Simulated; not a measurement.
**Energy profile**

The step: CH₅AlOS ([CH3][Al]([OH])[SH]) → CH₃AlS ([CH3][Al][S]) + H₂O (still joined by a long Al–O bond); bonds formed: O2–H4; bonds broken: S3–H4; bonds weakened to dative contacts: Al1–O2 (atoms numbered as in the saddle structure below).

Al1  (-0.353, -0.002, -0.474)
O2  (-0.535, -1.626, 0.427)
S3  (-1.980, -0.528, -1.662)
H4  (-1.422, -1.611, -0.330)
C5  (1.054, 1.202, 0.086)
H6  (-0.783, -1.765, 1.346)
H7  (0.883, 1.559, 1.105)
H8  (1.112, 2.073, -0.570)
H9  (2.024, 0.698, 0.073)
(Å)

Electronic energies by CCSD(T) at an estimated basis limit (MP2 extrapolated from triple and quadruple zeta, plus CCSD(T) − MP2 in triple zeta), on PBE0-D4/def2-TZVP structures; CH5AlOS, closed shell; no counterpoise correction. Program: an electronic-structure code. Basis: def2-TZVPP and def2-QZVPP. Cores are frozen in the correlated methods. Extrapolation: Hartree–Fock as exp(−7.88 √X), correlation as X^−2.97.

Task: Give the profile in kcal/mol, counted from the start structure. (An estimate is asked for; the value comes from the calculation.)

Result: By the calculation:
```json
{"point": "start structure", "kcal/mol": "0.00"}
{"point": "saddle", "kcal/mol": "37.16"}
{"point": "end structure", "kcal/mol": "32.85"}
{"point": "separated: CH3AlS (linked as [CH3][Al][S]; Al1, S3, C5, H7, H8, H9; singlet) + H2O (O2, H4, H6; singlet)", "kcal/mol": "53.91"}
```

No T1 diagnostic of these runs exceeds 0.016.

For scale, one of the runs: CCSD(T)/def2-TZVPP, 216 basis functions, launched by `dft run in.yaml --threads 4 --pin off --events-out ev --progress --plain --max-ram 9574MiB`. Hardware: 4 CPU threads of an Intel Xeon Platinum 8488C, shared host. Wall time 55 s; peak host memory 3 GiB.
